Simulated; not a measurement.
Values are calculated unless marked as measured or tabulated.
All-electron atom: Cm LVI in [Kr] 4d5 (the NIST ground configuration). Level of theory: scalar-relativistic Kohn-Sham, PBE, spin-unpolarised, spherical densities, point nucleus (a radial shooting solver on a logarithmic mesh with Libxc functionals).

Radial electron density D(r) = 4 pi r^2 rho(r):

r (bohr),D(r) (e/bohr)
0.002114,65.54
0.002384,73.73
0.002709,82.97
0.003079,92.56
0.0035,102.2
0.003977,111.7
0.004521,120.6
0.005138,128.3
0.005839,134.6
0.006584,138.6
0.007483,140.7
0.008505,140.4
0.009666,137.8
0.01099,133.6
0.01249,128.7
0.01419,124.6
0.01613,122.9
0.01819,124.9
0.02067,131.8
0.02349,143.4
0.0267,158.4
0.03035,173.7
0.03449,185.6
0.0392,190.3
0.04455,186.0
0.05023,175.0
0.05709,160.0
0.06489,148.5
0.07375,146.1
0.08382,154.1
0.09526,167.1
0.1083,174.7
0.1231,167.7
0.1387,145.7
0.1577,113.2
0.1792,84.48
0.2037,69.50
0.2315,67.80
0.2631,69.58
0.2991,64.45
0.3399,49.76
0.3832,32.08
0.4356,15.97
0.495,6.161
0.5626,1.798
0.6395,0.3852
0.7268,0.05845
0.826,0.006036
0.9388,0.0004052

D(r) has 4 maxima, at r = 0.00785, 0.0395, 0.109, 0.261 bohr, and minima at 0.0161, 0.0709, 0.221 bohr, inside which lie 1.83, 10.77, 29.36 electrons.

Time and hardware: the run behind this took 0.14 s of wall time on one thread (processor not recorded).
